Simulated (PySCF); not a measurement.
Al2(mu-OH)2(H)4 (Al2H6O2), SMILES [OH][AlH2].[AlH2][OH] (of the two monomers; the molecule is their bridged dimer), neutral, multiplicity 1.

Coordinates come from a TPSSh-D3(BJ)/def2-SVP optimisation. A frequency run showed that this geometry is not a minimum. The isomer is the one that the SMILES or the coordinates give; other isomers of the formula were not compared.

These are TPSSh-D3(BJ)/def2-SVP in PySCF values and carry that method's errors.

Frequencies are harmonic and unscaled.

### Question
Estimate the vibrational spectrum. (The exact figures need the calculation; the answer reports its results.)

### Answer

```csv
mode,ν (cm⁻¹),IR (km/mol),Raman (Å⁴/amu),depolarisation,moving atoms (share of kinetic energy)
1,229i,0.0,8.9,0.75,H 93 %
2,109,6.1,0.0,–,"O 51 %, H 31 %, Al 18 %"
3,207,193.4,0.0,–,H 96 %
4,378,0.0,3.6,0.21,"Al 72 %, O 19 %, H 9 %"
5,401,0.0,0.0,–,H 100 %
6,460,0.0,14.8,0.75,"H 80 %, O 20 %"
7,486,0.0,1.4,0.75,"O 51 %, Al 38 %, H 11 %"
8,519,8.8,0.0,–,"O 50 %, H 31 %, Al 19 %"
9,522,0.0,10.8,0.75,"H 85 %, Al 15 %"
10,598,144.3,0.0,–,"O 45 %, Al 35 %, H 20 %"
11,600,281.5,0.0,–,"H 72 %, Al 14 %, O 14 %"
12,637,0.0,25.3,0.75,"H 92 %, O 8 %"
13,641,0.0,7.0,0.09,"O 75 %, Al 19 %"
14,771,672.0,0.0,–,"H 68 %, Al 22 %, O 9 %"
15,782,376.8,0.0,–,H 96 %
16,814,0.0,26.5,0.75,H 93 %
17,862,0.0,1.1,0.75,"H 82 %, O 17 %"
18,883,586.8,0.0,–,"H 79 %, O 17 %"
19,1944,0.0,79.3,0.75,H 95 %
20,1946,267.6,0.0,–,H 99 %
21,1948,654.6,0.0,–,H 95 %
22,1957,0.0,430.4,0.08,H 98 %
23,3889,0.0,160.6,0.23,H 94 %
24,3892,312.6,0.0,–,H 94 %
```
